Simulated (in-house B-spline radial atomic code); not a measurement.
# No: [Rn] 5f14 7s2

Computed with an all-electron radial atomic-structure program (B-spline basis): Dirac-Kohn-Sham PW91, spherical fractional occupations, Fermi nucleus of rms radius 5.89892 fm.

Screening seen three ways: the hydrogenic charge with the same mean radius, Z_r = [3n² - l(l+1)]/(2<r>), the one with the same energy, Z_e = n√(-2ε), and Slater's rules. Values are occupation-weighted means over j. An effective charge above Z reflects the relativistic contraction of the inner shells.

| shell | electrons | ε (eV) | <r> (bohr) | Z_r | Z_e | Slater |
| --- | --- | --- | --- | --- | --- | --- |
| 1s | 2 | -149480 | 0.01162 | 129.06 | 104.82 | 101.70 |
| 2s | 2 | -29077 | 0.04784 | 125.41 | 92.46 | 97.85 |
| 2p | 6 | -23868 | 0.04584 | 109.08 | 83.77 | 97.85 |
| 3s | 2 | -7568.7 | 0.1253 | 107.71 | 70.76 | 90.75 |
| 3p | 6 | -6128.6 | 0.1308 | 95.59 | 63.67 | 90.75 |
| 3d | 10 | -4786.9 | 0.1216 | 86.36 | 56.27 | 80.85 |
| 4s | 2 | -2035.1 | 0.27 | 88.88 | 48.92 | 74.25 |
| 4p | 6 | -1558.5 | 0.2928 | 78.54 | 42.81 | 74.25 |
| 4d | 10 | -1064.7 | 0.3058 | 68.67 | 35.38 | 62.85 |
| 4f | 14 | -615.41 | 0.2951 | 61.00 | 26.90 | 51.45 |
| 5s | 2 | -469.3 | 0.5463 | 68.65 | 29.37 | 44.35 |
| 5p | 6 | -313.04 | 0.6162 | 59.23 | 23.98 | 44.35 |
| 5d | 10 | -145.87 | 0.7175 | 48.08 | 16.37 | 30.85 |
| 6s | 2 | -63.299 | 1.21 | 44.64 | 12.94 | 12.35 |
| 6p | 6 | -27.689 | 1.553 | 34.12 | 8.56 | 12.35 |
| 5f | 14 | -5.6808 | 1.067 | 29.53 | 3.23 | 19.45 |
| 7s | 2 | -4.1834 | 3.758 | 19.56 | 3.88 | 2.85 |

The least bound orbital is 7s1/2 at -4.183 eV, and it is also the most diffuse (<r> = 3.758 bohr).

Spin-orbit splittings of the orbital energies (j = l + 1/2 above j = l - 1/2 when positive): 2p 6487 eV, 3p 1535 eV, 3d 290.1 eV, 4p 420.3 eV, 4d 73.71 eV, 4f 20.72 eV, 5p 110.7 eV, 5d 16.24 eV, 6p 16.46 eV, 5f 2.332 eV.

For the 1s electron the small component carries 16.3 % of the norm, the zero-frequency Breit interaction raises the level by 739.7 eV, self-energy by 541.8 eV, and vacuum polarisation lowers it by 159.5 eV.

The calculation behind this needed 4.6 s of wall time on one thread (processor not recorded).
